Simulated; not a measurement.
Tc2+, 41 electrons, occupied as [Ar] 3d10 4s1.75 4p6 4d5 4f0.25 (fractional occupations, a model configuration). Calculated with a radial shooting solver on a logarithmic mesh with Libxc functionals: scalar-relativistic Kohn-Sham, LDA (Slater exchange, Perdew-Wang correlation), spin-polarised, spherical densities, finite nucleus; open shells are filled with parallel spins first (spin-orbit coupling, left out, can overturn this in heavy ions); Fermi nuclear charge, rms radius 4.4112 fm.

Local quantities along the radius. ELF = 1/(1 + alpha^2) is the electron localisation function; alpha = (tau - tau_W)/tau_unif compares the Pauli kinetic energy density with that of the uniform gas (summed over spins). tau is taken from the large components.

r (bohr),ELF,alpha
0.001172,1.000,0.02191
0.001601,1.000,0.02185
0.002187,0.999,0.02248
0.002988,0.999,0.02402
0.004083,0.999,0.02687
0.005578,0.999,0.03184
0.00762,0.998,0.04060
0.01041,0.997,0.05695
0.01422,0.992,0.09040
0.01943,0.973,0.1676
0.02654,0.881,0.3673
0.03655,0.562,0.8828
0.04994,0.314,1.479
0.06822,0.445,1.117
0.0932,0.722,0.6207
0.1273,0.734,0.6022
0.1739,0.392,1.247
0.2376,0.359,1.335
0.3246,0.718,0.6271
0.4435,0.740,0.5925
0.6059,0.286,1.581
0.8278,0.358,1.338
1.131,0.768,0.5491
1.545,0.662,0.7144
2.111,0.348,1.370
2.883,0.081,3.375
3.939,0.003,16.99
5.382,0.003,19.96
7.352,0.003,18.50
10.04,0.001,34.70
13.72,0.000,159.9

On this mesh the ELF has minima near r = 0.050, 0.20, 0.71 bohr, which separate the shells, and maxima near 0.0014 (1.00), 0.11 (0.77), 0.38 (0.78), 1.1 (0.77).

Run time: the calculation behind this needed 0.17 s of wall time on one thread of Arm Neoverse V2. The host was shared with other jobs.
